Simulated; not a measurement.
The seaborgium ion Sg5+, 101 electrons, occupied as [Rn] 5f14 6d1 (the NIST ground configuration). Calculated with a radial shooting solver on a logarithmic mesh with Libxc functionals: scalar-relativistic Kohn-Sham, SCAN, spin-polarised, spherical densities, finite nucleus; open shells are filled with parallel spins first (spin-orbit coupling, left out, can overturn this in heavy ions); meta-GGA in the generalised Kohn-Sham scheme; Fermi nuclear charge, rms radius 5.97 fm (estimated from 0.836 A^(1/3) + 0.57 fm).

Normalised radial functions P(r) = r R(r), r in bohr:

| r | 6s up | 5f down | 6d up |
|---|---|---|---|
| 0.001386 | 0.1343 | 0.0000 | 0.0000 |
| 0.001879 | 0.1510 | 0.0000 | 0.0001 |
| 0.002547 | 0.1643 | 0.0000 | 0.0002 |
| 0.003451 | 0.1702 | 0.0000 | 0.0005 |
| 0.004677 | 0.1631 | 0.0000 | 0.0011 |
| 0.006339 | 0.1360 | 0.0001 | 0.0024 |
| 0.00866 | 0.0800 | 0.0002 | 0.0052 |
| 0.01174 | -0.0048 | 0.0007 | 0.0109 |
| 0.01591 | -0.1107 | 0.0020 | 0.0221 |
| 0.02156 | -0.2082 | 0.0055 | 0.0427 |
| 0.02922 | -0.2433 | 0.0148 | 0.0770 |
| 0.0396 | -0.1554 | 0.0376 | 0.1262 |
| 0.05366 | 0.0651 | 0.0887 | 0.1791 |
| 0.07331 | 0.3007 | 0.1925 | 0.2013 |
| 0.09936 | 0.2929 | 0.3572 | 0.1373 |
| 0.1347 | -0.0677 | 0.5525 | -0.0361 |
| 0.1825 | -0.4454 | 0.6597 | -0.2314 |
| 0.2473 | -0.2615 | 0.4971 | -0.2486 |
| 0.3352 | 0.4144 | -0.0219 | 0.0221 |
| 0.4579 | 0.6111 | -0.7204 | 0.3624 |
| 0.6206 | -0.1691 | -1.1542 | 0.3459 |
| 0.8411 | -1.0290 | -1.1181 | -0.1014 |
| 1.14 | -1.1081 | -0.7746 | -0.6321 |
| 1.545 | -0.6200 | -0.3971 | -0.8708 |
| 2.094 | -0.1951 | -0.1448 | -0.7114 |
| 2.86 | -0.0285 | -0.0321 | -0.3561 |
| 3.877 | -0.0017 | -0.0039 | -0.1032 |
| 5.254 | 0.0000 | -0.0002 | -0.0144 |
| 7.12 | 0.0000 | 0.0000 | -0.0008 |

6s up: eigenvalue -144.48 eV, 5 radial nodes at r = 0.0116, 0.0497, 0.129, 0.280, 0.590 bohr, <r> = 1.08 bohr, 90 % of the charge inside 1.53 bohr. 5f down: eigenvalue -84.549 eV, 1 radial node at r = 0.332 bohr, <r> = 0.851 bohr, 90 % of the charge inside 1.31 bohr. 6d up: eigenvalue -52.739 eV, 3 radial nodes at r = 0.128, 0.329, 0.796 bohr, <r> = 1.79 bohr, 90 % of the charge inside 2.59 bohr.

Empty levels of this run are not shown, since the potential may be unsettled where no density lies.

Cost: the calculation behind this took 0.33 s of wall time on one thread (processor not recorded).
